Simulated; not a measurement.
Species: Ni2+. Configuration: [Ar] 3d8 (the NIST ground configuration).

All-electron calculation, scalar-relativistic Kohn-Sham, PBE, spin-unpolarised, spherical densities, finite nucleus; Fermi nuclear charge, rms radius 3.7757 fm. Program: a radial shooting solver on a logarithmic mesh with Libxc functionals.

Energy parts (eV):
total: -41349.090
kinetic: 41923.855
electron-nucleus: -98737.238
Hartree: 17173.674
exchange-correlation: -1709.381

Orbitals (lengths in bohr, moments of r in powers of bohr; <r^-3> diverges for s and p1/2):
| orbital | occ. | eigenvalue (eV) | <r> | <r^-3> | <r^2> |
|---|---|---|---|---|---|
| 1s | 2 | -8232.008 | 0.05409 | - | 0.003935 |
| 2s | 2 | -1001.197 | 0.2449 | - | 0.07079 |
| 2p | 6 | -864.0960 | 0.2153 | 624.3 | 0.05689 |
| 3s | 2 | -130.7454 | 0.7407 | - | 0.6338 |
| 3p | 6 | -91.0969 | 0.7790 | 79.14 | 0.7163 |
| 3d | 8 | -28.3656 | 0.9690 | 7.130 | 1.228 |
| 4s | 0 | -21.6480 | 2.349 | - | 6.268 |
| 4p | 0 | -15.0203 | 2.828 | 5.493 | 9.121 |

The highest occupied level is 3d at -28.366 eV. The density falls to 0.001 e/bohr^3 at r = 2.97 bohr. The electron density at the nucleus is 1.977e+04 e/bohr^3 (large components only). For comparison, the ionisation energy in NIST's Atomic Spectra Database is 35.19 eV (measured). In exact Kohn-Sham theory the highest level is minus the ionisation energy, but local and semilocal functionals leave it too shallow, through self-interaction and a potential that decays too fast; potentials with the right tail come closer. Summed over all electrons, <r^2> = 15.88 bohr^2, which gives a Langevin (diamagnetic) susceptibility term of -12.6 x 10^-6 cm^3/mol.

Beside tabulated values, note that spin-unpolarised runs miss the spin-polarisation part of the exchange energy of open shells.

Cost: the calculation behind this took 0.08 s of wall time on one thread (processor not recorded).
